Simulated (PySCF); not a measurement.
Species: C₂H₆GeS₂.
Z-matrix (Å and degrees, PBE0-D3(BJ)/def2-SVP geometry), rows numbered from 1:
```
C 
C   1  1.4902
S   2  1.6235  1  124.50
Ge  2  1.9741  1  117.17  3  -179.94
S   4  2.2369  2  109.06  1    50.57
H   1  1.1037  2  110.00  3   128.76
H   1  1.1050  2  109.42  3  -115.48
H   1  1.0988  2  111.85  3     5.64
H   4  1.5333  2  109.19  1   172.97
H   4  1.5404  2  110.43  1   -62.94
H   5  1.3516  4   94.05  2    65.23
```

Level of theory: PySCF, TDDFT CAM-B3LYP/def2-SVPD, vertical, gas phase, core orbitals frozen in the response. Relativistic effects, spin–orbit coupling among them, are left out although an element past zinc is present.

Frontier orbitals with the atoms that hold most of them (Löwdin shares over 4%, at most four atoms; ? is withheld):

```csv
orbital,ε (eV),atoms
LUMO+2,0.65,"S5 28%, Ge4 26%, S3 12%, H10 10%"
LUMO+1,0.64,"S5 40%, Ge4 18%, H11 14%, S3 8%"
LUMO,-1.49,"S3 42%, C2 38%, C1 6%, Ge4 5%"
HOMO,-7.77,?
HOMO-1,-8.97,?
HOMO-2,-9.92,"S3 45%, C2 28%, S5 8%, C1 7%"
HOMO-3,-10.75,"S5 48%, Ge4 17%, S3 10%, C2 9%"
```

**Question.** Which atoms hold the HOMO, and with what shares?

**Answer.** S3 (bonded to C) 65%; C2 (bonded to C, Ge and S) 15%; S5 (bonded to Ge and H) 7%; Ge4 (bonded to C, S and 2 H) 6%. By element: sulfur 72%, carbon 15% or more, germanium 6%.

**Question.** Give the leading atoms of the HOMO-1.

**Answer.** S5 (bonded to Ge and H) 74%; Ge4 (bonded to C, S and 2 H) 9%; H11 (bonded to S) 6%; S3 (bonded to C) 5%. By element: sulfur 78%, germanium 9%, hydrogen 6% or more.

**Question.** How does S1 compare with the orbital gap of 6.28 eV?

**Answer.** S1 is at 2.14 eV (f = 0.0004), 4.14 eV below the gap, made of HOMO→LUMO (97%). Without the coupling terms of the response equations the lowest excitation would equal the gap.

**Question.** Give energy, strength and leading configuration of S1 and S2, and follow the Löwdin shares of the leading atoms from the occupied to the empty orbital.

**Answer.** 
- S1 (2.14 eV, f 0.0004), HOMO→LUMO (97%): S3 65% → 42%, C2 15% → 38%; low, almost dark, from the terminal sulfur into the C=S bond, the pattern of n→π*
- S2 (4.75 eV, f 0.0071), HOMO-1→LUMO (87%): S5 74% → at most 6%, Ge4 9% → 5%, S3 5% → 42%, C2 at most 5% → 38%

On one thread, Arm Neoverse N1 (aarch64), on a shared host, this took 2.3 min and 1.0 GiB of memory at its peak.

One conformer stands for the species.
